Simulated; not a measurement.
Values are calculated unless marked as measured or tabulated.
Cm2+, configuration [Rn] 5f8 (the NIST ground configuration). Code: a radial shooting solver on a logarithmic mesh with Libxc functionals. Model: scalar-relativistic Kohn-Sham, PBE, spin-unpolarised, spherical densities, finite nucleus; Fermi nuclear charge, rms radius 5.8153 fm; hard spherical wall at 10 bohr.

Local quantities along the radius. ELF = 1/(1 + alpha^2) is the electron localisation function; alpha = (tau - tau_W)/tau_unif compares the Pauli kinetic energy density with that of the uniform gas. tau is taken from the large components.

```
   r/bohr * ELF (the largest magnitude, 0.999, reaches the edge; | marks zero)
 0.001337 |                                                      *
 0.001569 |                                                      *
 0.001826 |                                                      *
 0.002143 |                                                      *
 0.002515 |                                                      *
 0.002928 |                                                      *
 0.003436 |                                                      *
    0.004 |                                                      *
 0.004694 |                                                      *
 0.005465 |                                                     *
 0.006413 |                                                    *
 0.007466 |                                                   *
 0.008761 |                                                *
  0.01028 |                                          *
  0.01197 |                                 *
  0.01405 |                        *
  0.01635 |                   *
  0.01919 |                  *
  0.02234 |                      *
  0.02622 |                             *
  0.03052 |                                    *
  0.03581 |                                        *
  0.04203 |                                       *
  0.04893 |                                  *
  0.05742 |                         *
  0.06684 |                   *
  0.07844 |                    *
  0.09132 |                            *
   0.1072 |                                    *
   0.1248 |                                     *
   0.1464 |                              *
   0.1718 |                   *
      0.2 |                 *
   0.2347 |                            *
   0.2732 |                                     *
   0.3206 |                                      *
   0.3733 |                               *
   0.4381 |                  *
     0.51 |                 *
   0.5984 |                           *
   0.7023 |                                  *
   0.8176 |                               *
   0.9594 |                        *
    1.117 |                     *
    1.311 |                        *
    1.526 |                            *
    1.791 |                             *
    2.085 |                        *
    2.446 |              *
    2.871 |     *
    3.342 |*
    3.922 *
    4.566 *
    5.358 *
    6.238 *
     7.32 *
```

On this mesh the ELF has minima near r = 0.019, 0.067, 0.20, 0.51, 1.1 bohr, which separate the shells, and maxima near 0.036 (0.74), 0.12 (0.70), 0.32 (0.71), 0.70 (0.64), 1.8 (0.54).

Self-consistent cycle (total energy in hartree, residual of the potential): 1: -31180.12759, 2e+01; 2: -31197.27672, 1e+01; 3: -31199.12566, 1e+00; 4: -31198.43445, 1e+00; 5: -31198.63471, 4e-01; 6: -31198.68245, 9e-02; 7: -31198.68582, 3e-03; 8: -31198.68588, 7e-03; 9: -31198.68593, 6e-04; 10: -31198.68593, 3e-04; 11: -31198.68593, 1e-05; 12: -31198.68593, 5e-06; 13: -31198.68593, 7e-08; 14: -31198.68593, 1e-08.

Run time: the run behind this took 0.23 s on one thread (processor not recorded).
